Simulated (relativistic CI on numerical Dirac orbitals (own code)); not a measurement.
## Calculated levels, Mt LXXV

Computed by Dirac-Coulomb-Breit CI, orbitals from a KLI potential per configuration, QED by a radiative potential, unscaled Slater integrals (own radial code, finite nucleus).

Configuration list (outside the closed core [Ar] 3d10): 4s2 4p5, 4s2 4p4 4d, 4s 4p6, 4s2 4p4 4f, 4s 4p5 4d, 4s 4p5 4f, 4s2 4p3 4d 4f, 4s 4p4 4d2, 4p6 4d, 4p6 4f, 4s2 4p4 5s, 4s 4p4 4f2, 4s2 4p3 4f 5s, 4p5 4d 4f, 4s2 4p4 5p, 4s 4p4 4d 5s, 4p6 5s, 4s2 4p4 5d, 4s 4p5 5s, 4s2 4p4 5f, 4s2 4p4 5g, 4s 4p5 5p, 4p5 4f 5s, 4s2 4p4 6s, 4s 4p5 5d, 4s 4p5 5f, 4s2 4p4 6p, 4s2 4p3 4d2, 4s2 4p2 4d3, 4s2 4p2 4d2 4f, 4s 4p3 4d3, 4s 4p3 4d2 4f, 4s2 4p2 4d2 5s, 4p5 4d2, 4p4 4d3, 4p4 4d2 4f, 4p4 4d2 5s, 4s2 4p3 5s2, 4s2 4p2 4d 5s2, 4s2 4p2 4f 5s2, 4s 4p3 4d 5s2, 4s 4p3 4f 5s2, 4p5 4d 5s, 4p4 4d 4f 5s, 4p4 4d 5s2. Double excitations out of closed p, d and f shells are left out; levels of such configurations are missing from the list, as are those of other unlisted configurations, and high levels can miss mixing partners. These lack a partner that the ground configuration has and come out too high: 4s2 4p4 5p, 4s2 4p4 5d, 4s 4p5 5s, 4s2 4p4 5f, 4s2 4p4 5g.

The lowest level is 4s2 4p5 2P°_3/2, with 100 % of that term; Hund's rules for 4s2 4p5 give 2P° with J = 3/2, in agreement.

```
No.  Configuration  Term     J   E (Ry)    %  Next component (%)    jj configuration (%)
  1        4s2 4p5   2P°   3/2   0.0000  100                               4p3/2^3 (100)
  2     4s2 4p4 4d    2D   3/2  20.6782   33               33 4D     4p3/2^2 4d3/2 (100)
  3     4s2 4p4 4d    4D   5/2  21.1486   33               27 2F      4p3/2^2 4d3/2 (99)
  4     4s2 4p4 4d    4P   1/2  21.1742   52               25 2P      4p3/2^2 4d3/2 (99)
  5     4s2 4p4 4d    2F   7/2  21.2762   37               29 2G     4p3/2^2 4d3/2 (100)
  6     4s2 4p4 4d    2D   3/2  22.4154   66               18 4F      4p3/2^2 4d3/2 (99)
  7     4s2 4p4 4d    2F   7/2  31.4750   49               41 4D     4p3/2^2 4d5/2 (100)
  8     4s2 4p4 4d    4F   9/2  31.5863   67               33 2G     4p3/2^2 4d5/2 (100)
  9     4s2 4p4 4d    2P   1/2  32.2100   63               21 2S      4p3/2^2 4d5/2 (99)
 10     4s2 4p4 4d    2D   5/2  33.2739   56               20 4P     4p3/2^2 4d5/2 (100)
 11     4s2 4p4 4d    2P   3/2  34.0006   44               33 2D      4p3/2^2 4d5/2 (99)
 12     4s2 4p4 4d    2D   5/2  34.4340   62               18 4D      4p3/2^2 4d5/2 (98)
 13    4s2 4p3 4d2   4F°   3/2  42.2231   28              25 2D°     4p3/2 4d3/2^2 (100)
 14    4s2 4p3 4d2   2F°   5/2  42.7092   24              23 4F°      4p3/2 4d3/2^2 (99)
 15    4s2 4p3 4d2   4D°   1/2  42.7160   48              28 2P°      4p3/2 4d3/2^2 (99)
 16    4s2 4p3 4d2   2G°   7/2  42.7888   26              21 2F°      4p3/2 4d3/2^2 (99)
 17    4s2 4p3 4d2   2P°   3/2  44.0440   23              20 2D°      4p3/2 4d3/2^2 (99)
 18    4s2 4p3 4d2   4G°   9/2  52.8946   32              17 2G°  4p3/2 4d3/2 4d5/2 (99)
 19    4s2 4p3 4d2   2F°   7/2  53.1067   22              19 4F°  4p3/2 4d3/2 4d5/2 (97)
 20    4s2 4p3 4d2   4D°   5/2  53.6783   26              22 4P°  4p3/2 4d3/2 4d5/2 (98)
 21    4s2 4p3 4d2   2F°   5/2  53.7597   24              16 4D°  4p3/2 4d3/2 4d5/2 (90)
 22    4s2 4p3 4d2   4D°   3/2  53.8135   33              18 2D°  4p3/2 4d3/2 4d5/2 (94)
 23    4s2 4p3 4d2   4P°   1/2  53.8211   39              21 2S°  4p3/2 4d3/2 4d5/2 (96)
 24    4s2 4p3 4d2   2H°  11/2  53.8790   42              31 4G°  4p3/2 4d3/2 4d5/2 (99)
 25    4s2 4p3 4d2   2F°   7/2  54.0406   28              26 2G°  4p3/2 4d3/2 4d5/2 (88)
 26    4s2 4p3 4d2   2G°   9/2  54.3323   24              16 2H°  4p3/2 4d3/2 4d5/2 (63)
 27    4s2 4p3 4d2   2G°   7/2  54.7915   18              17 4F°  4p3/2 4d3/2 4d5/2 (87)
 28    4s2 4p3 4d2   2F°   5/2  55.0407   24              22 2D°  4p3/2 4d3/2 4d5/2 (91)
 29    4s2 4p3 4d2   2P°   3/2  55.3461   21              17 4P°  4p3/2 4d3/2 4d5/2 (95)
 30    4s2 4p3 4d2   2F°   5/2  55.4809   26              19 2D°  4p3/2 4d3/2 4d5/2 (82)
```

Energies count from the lowest computed level; ° marks odd parity. Filled j subshells are mostly left out of the jj labels.

The mean weight of the leading LS term, summed over parents, in these 30 levels is 39 %, and that of the leading jj configuration (from the same eigenvectors) 96 %, so jj coupling describes them better and the LS labels are nominal.

At this charge energies of transitions that change n are usually good to better than 1 %, and those within a shell (Δn = 0) to a few per cent.

LS names give the leading component of a level, which can be under half, so a name can repeat, a term be missing and a line seem to break the LS rules.

Time and hardware: the run behind this took 10 s of wall time on one thread of AMD EPYC 9R45 (Zen 5). The host was shared with other jobs.
